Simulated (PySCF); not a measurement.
C2H9BO, neutral, multiplicity 1. Atoms are numbered in the order given.

```xyz
13

B      1.5886     0.0774     0.0000
H      2.0032    -0.4273     1.0278
H      2.0032    -0.4273    -1.0278
H      1.5784     1.3036     0.0000
C     -0.6942     0.0688    -1.1938
O     -0.0104    -0.3274     0.0000
C     -0.6942     0.0688     1.1938
H     -0.7259     1.1692    -1.2618
H     -0.1202    -0.3391    -2.0326
H     -1.7110    -0.3510    -1.1768
H     -1.7110    -0.3510     1.1768
H     -0.7259     1.1692     1.2618
H     -0.1202    -0.3391     2.0326
```

The structure is a stationary point at r2SCAN-D4/def2-SVP. The structure was generated by enumeration; whether it is a known compound was not checked.

Computed with PBE/pcSseg-1 in PySCF.

GIAO shieldings, no solvent; atoms alike by connectivity are averaged. δ = σ(ref) − σ: ¹¹B against BF3 (σ = 83.9 ppm); ¹H against TMS (σ = 31.49 ppm); ¹³C against TMS (σ = 182.0 ppm); ¹⁷O against H2O (σ = 334.3 ppm), references at their B3LYP-D3(BJ)/def2-TZVP geometries, non-relativistic.

```csv
nucleus,atoms,count,δ (ppm)
¹¹B,B1,1,-8.6
¹H,"H8, H9, H10, H11, H12, H13",6,3.76
¹H,"H2, H3, H4",3,3.52
¹³C,"C5, C7",2,74.0
¹⁷O,O6,1,30.6
```
